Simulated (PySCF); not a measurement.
Computed spin Hamiltonian

Compound: C₆H₁₂N (doublet state).
Z-matrix (Å and degrees, GFN2-xTB geometry), rows numbered from 1:
```
C 
C   1  1.3710
C   2  1.3861  1  123.68
C   3  1.4950  2  125.62  1    -1.42
N   4  1.4543  3  115.04  2  -165.00
C   2  1.5115  1  118.78  3  -178.12
C   6  1.5284  2  110.36  1    94.52
H   1  1.0748  2  120.91  3   179.78
H   1  1.0741  2  122.10  3    -0.38
H   3  1.0821  2  118.44  1   178.52
H   4  1.0993  3  109.93  2    73.87
H   4  1.0958  3  110.14  2   -43.54
H   5  1.0151  4  109.95  3    58.59
H   5  1.0150  4  110.21  3   -59.70
H   6  1.0912  2  109.84  1   -26.01
H   6  1.0922  2  109.97  1  -144.80
H   7  1.0878  6  110.42  2    59.86
H   7  1.0878  6  110.24  2   -59.69
H   7  1.0876  6  110.65  2  -179.92
```

The hyperfine couplings belong to this conformer and change with its torsions.

The species is `C=C([CH]CN)CC` [radical].

The calculation used UKS B3LYP, pcH-1 on C H N, non-relativistic, mean-field spin-orbit, GIAO (PySCF). Geometry: GFN2-xTB, one conformer, isolated molecule. A GFN2-xTB geometry isn't a minimum of the functional, and hyperfine couplings can be far from their values at a DFT geometry. The SCF solution wasn't tested for stability. ⟨S²⟩ is 0.776 where a pure state has 0.75.

- g1, g2, g3: 2.00219, 2.00272, 2.00288
- g_iso: 2.00260
- Form of g: rhombic: the two nearest values differ by 23 % of g3 − g1
- ⟨S²⟩: 0.7759 (exact 0.7500)
- α and β electrons: 28, 27
- HOMO–LUMO gap, α and β orbitals: 6.12, 4.32 eV
- Total energy: -290.58141 Eh
- Basis functions: 295

Isotropic coupling and dipolar principal values T1 to T3, in MHz; ρ(0) is the spin density at the nucleus:

```json
{"atom": "C1", "isotope": "13C", "a_iso": "50.4", "T1": "-47.7", "T2": "-45.9", "T3": "93.6", "Mulliken spin population": "0.64", "ρ(0) (bohr⁻³)": "0.0448"}
{"atom": "C2", "isotope": "13C", "a_iso": "-46.8", "T1": "-28.4", "T2": "11.4", "T3": "17.0", "Mulliken spin population": "-0.26", "ρ(0) (bohr⁻³)": "-0.0417"}
{"atom": "C3", "isotope": "13C", "a_iso": "58.8", "T1": "-54.2", "T2": "-52.3", "T3": "106.5", "Mulliken spin population": "0.70", "ρ(0) (bohr⁻³)": "0.0523"}
{"atom": "C4", "isotope": "13C", "a_iso": "-22.0", "T1": "-0.9", "T2": "-0.2", "T3": "1.1", "Mulliken spin population": "-0.06", "ρ(0) (bohr⁻³)": "-0.0196"}
{"atom": "N5", "isotope": "14N", "a_iso": "0.1", "T1": "-0.5", "T2": "-0.3", "T3": "0.8", "Mulliken spin population": "0.00", "ρ(0) (bohr⁻³)": "0.0004"}
{"atom": "C6", "isotope": "13C", "a_iso": "5.0", "T1": "-1.2", "T2": "0.2", "T3": "1.0", "Mulliken spin population": "0.01", "ρ(0) (bohr⁻³)": "0.0044"}
{"atom": "C7", "isotope": "13C", "a_iso": "-11.9", "T1": "-1.6", "T2": "0.4", "T3": "1.2", "Mulliken spin population": "0.00", "ρ(0) (bohr⁻³)": "-0.0106"}
{"atom": "H8", "isotope": "1H", "a_iso": "-38.5", "T1": "-23.4", "T2": "-0.2", "T3": "23.6", "Mulliken spin population": "-0.03", "ρ(0) (bohr⁻³)": "-0.0086"}
{"atom": "H9", "isotope": "1H", "a_iso": "-37.0", "T1": "-20.0", "T2": "-1.1", "T3": "21.2", "Mulliken spin population": "-0.03", "ρ(0) (bohr⁻³)": "-0.0083"}
{"atom": "H10", "isotope": "1H", "a_iso": "-43.4", "T1": "-26.1", "T2": "-0.1", "T3": "26.3", "Mulliken spin population": "-0.03", "ρ(0) (bohr⁻³)": "-0.0097"}
{"atom": "H11", "isotope": "1H", "a_iso": "71.3", "T1": "-3.5", "T2": "-2.2", "T3": "5.7", "Mulliken spin population": "0.03", "ρ(0) (bohr⁻³)": "0.0159"}
{"atom": "H12", "isotope": "1H", "a_iso": "47.6", "T1": "-4.0", "T2": "-1.3", "T3": "5.4", "Mulliken spin population": "0.02", "ρ(0) (bohr⁻³)": "0.0106"}
{"atom": "H13", "isotope": "1H", "a_iso": "-1.2", "T1": "-2.5", "T2": "-2.0", "T3": "4.6", "Mulliken spin population": "0.00", "ρ(0) (bohr⁻³)": "-0.0003"}
{"atom": "H14", "isotope": "1H", "a_iso": "-0.9", "T1": "-2.1", "T2": "-2.0", "T3": "4.1", "Mulliken spin population": "0.00", "ρ(0) (bohr⁻³)": "-0.0002"}
{"atom": "H15", "isotope": "1H", "a_iso": "-4.6", "T1": "-2.1", "T2": "-1.4", "T3": "3.4", "Mulliken spin population": "0.00", "ρ(0) (bohr⁻³)": "-0.0010"}
{"atom": "H16", "isotope": "1H", "a_iso": "-6.5", "T1": "-2.2", "T2": "-1.6", "T3": "3.8", "Mulliken spin population": "0.00", "ρ(0) (bohr⁻³)": "-0.0015"}
{"atom": "H17", "isotope": "1H", "a_iso": "3.2", "T1": "-2.0", "T2": "-1.5", "T3": "3.5", "Mulliken spin population": "0.00", "ρ(0) (bohr⁻³)": "0.0007"}
{"atom": "H18", "isotope": "1H", "a_iso": "2.2", "T1": "-1.9", "T2": "-0.8", "T3": "2.7", "Mulliken spin population": "0.00", "ρ(0) (bohr⁻³)": "0.0005"}
{"atom": "H19", "isotope": "1H", "a_iso": "-2.3", "T1": "-0.9", "T2": "-0.4", "T3": "1.3", "Mulliken spin population": "0.00", "ρ(0) (bohr⁻³)": "-0.0005"}
```

Largest spin populations (Mulliken): C3 (+0.70), C1 (+0.64) and C2 (-0.26). The angles at C3 add up to 360.0°, so it is planar; its axial dipolar tensor and the negative coupling of its proton fit spin in a p orbital normal to that plane.

Axes: g3 points within 6° of the C2–C3 bond.

Under fast tumbling the dipolar parts average out, and these isotropic splittings remain (the largest six): 2 × 1H (H11/H12, I = 1/2, 3 lines) with 2.12 mT, 1 × 1H (H10, I = 1/2, 2 lines) with 1.55 mT, 1 × 1H (H8, I = 1/2, 2 lines) with 1.37 mT, 1 × 1H (H9, I = 1/2, 2 lines) with 1.32 mT, 2 × 1H (H15/H16, I = 1/2, 3 lines) with 0.20 mT and 2 × 1H (H13/H14, I = 1/2, 3 lines) with 0.04 mT.

Means are taken over nuclei equivalent by connectivity, which assumes that they swap fast. The three 1H nuclei of mean +1.0 MHz run from -2.3 to 3.2 MHz in the frozen geometry. The 1H value of +59.4 MHz is a mean of couplings from 47.6 to 71.3 MHz in this one geometry, not an average over conformers.

The 13C coupling of C3 (58.8 MHz) shows only in satellite lines or after enrichment, since that isotope makes up about 1.07 % of natural carbon.

The run took 89 s wall (grids of density and orbitals included) on an Intel Xeon Platinum 8259CL at 2.50 GHz with one thread, no GPU, shared host with 96 logical CPUs at a one-minute load of 29, and the process peaked at 1.0 GiB of memory.
